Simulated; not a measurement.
Start from `NC1=C[SiH2]O1` and change one atom or group to get `FC1=C[SiH2]O1`.

PBE0-D4/def2-TZVP geometries, multiplicity 1. Each molecule was computed in one conformer, which needn't be the lowest.

```
                                      property  `NC1=C[SiH2]O1`
           LUMO energy (B3LYP/def2-TZVPP) / eV            -0.18
          HOMO–LUMO gap (PBE0/def2-TZVPP) / eV             6.15
         HOMO energy (ωB97M-V/def2-TZVPP) / eV            -8.29
         HOMO–LUMO gap (B3LYP/def2-TZVPP) / eV             5.70
size of the dipole moment (PBE/def2-TZVPP) / D             2.12
            HOMO energy (PBE0/def2-TZVPP) / eV            -6.09
```

Question: Give the same properties after the change, and the shifts. (An estimate is asked.)

Answer: The calculation gave: 
```csv
property,`FC1=C[SiH2]O1`,shift
LUMO energy (B3LYP/def2-TZVPP) / eV,-0.69,-0.51
HOMO–LUMO gap (PBE0/def2-TZVPP) / eV,6.72,0.57
HOMO energy (ωB97M-V/def2-TZVPP) / eV,-9.42,-1.13
HOMO–LUMO gap (B3LYP/def2-TZVPP) / eV,6.26,0.56
size of the dipole moment (PBE/def2-TZVPP) / D,1.74,-0.38
HOMO energy (PBE0/def2-TZVPP) / eV,-7.18,-1.09
```

With PBE0 the HOMO falls by 1.09 eV and the LUMO falls by 0.51 eV, so the gap widens by about 0.58 eV. PBE moves the HOMO by -1.00 eV and ωB97M-V by -1.13 eV. The zero-point energy changes by -64.5 kJ/mol with -6 modes. Dipoles are sizes alone; their direction can turn.

B3LYP here is the variant with VWN-RPA as its local correlation; programs differ in this.

Positive LUMOs are unbound, so they and the gaps depend on the basis.

Wall-clock times of runs on species here (8 to 10 atoms): PBE0-D4/def2-TZVPP single point (2 runs), 2.9 to 3.1 s each; B97M-V/def2-TZVPP single point (2 runs), 5.5 to 10 s each; wB97M-V/def2-TZVPP single point (2 runs), 8.5 to 13 s each; PBE0-D4/def2-TZVP relaxation (2 runs), 22 to 31 s each; PBE0-D4/def2-TZVP vibrational analysis (2 runs), 2.2 to 2.3 min each. They ran on 2 to 4 threads of Arm Neoverse V2 or virtual AMD Turin. The hosts were shared with other jobs. The program was a development build.
